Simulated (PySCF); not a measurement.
H3BO2 (SMILES OBO), singlet, at a GFN2-xTB geometry; LC-WPBE/6-31+G*, TDA run with PySCF.

A correct input:

Input for PySCF:
```python
from pyscf import gto, scf, dft, tdscf

mol = gto.Mole()
mol.atom = '''
    B    -0.33169512   -0.26876305   -0.22808242
    H    -1.12792963   -0.94802686   -0.76364509
    O    -0.26213846    1.01332706   -0.60980555
    H     0.40272690    1.52262177   -0.14231393
    O     0.50626068   -0.71322713    0.74182176
    H     0.43070059   -1.63157908    0.99024152
'''
mol.basis = '6-31+g*'
mol.verbose = 3
mol.build()

mf = dft.RKS(mol)
mf.xc = 'lc_wpbe'
mf.kernel()
td = mf.TDA()
td.nstates = 5
td.kernel()
td.analyze()
```

It converges to -177.09026 Eh.

Edit:
```diff
 mf.xc = 'lc_wpbe'
+mf.max_cycle = 2
 mf.kernel()
```

Q: What happens when this is run?

A: The response ran on an unconverged SCF. The run doesn't converge: `WARN: Ground state SCF is not converged`.

Edit:
```diff
 td.nstates = 5
+td.analyze()
 td.kernel()
-td.analyze()
```

Q: What happens when this is run?

A: td.analyze() was called ahead of td.kernel(). The run stops with an error: `TypeError: unsupported operand type(s) for *: 'NoneType' and 'float'`.

Edit:
```diff
 '''
-mol.basis = '6-31+g*'
+mol.basis = 'sto-3g'
 mol.build()
```

Q: Predict the outcome of the edited job.

A: A minimal basis was used for excited states. The run ends without an error and gives excitation energies of 9.39, 10.09, 10.99, 13.14, 13.21 eV, where the correct input gives 8.72, 9.08, 9.11, 9.29, 9.75 eV.
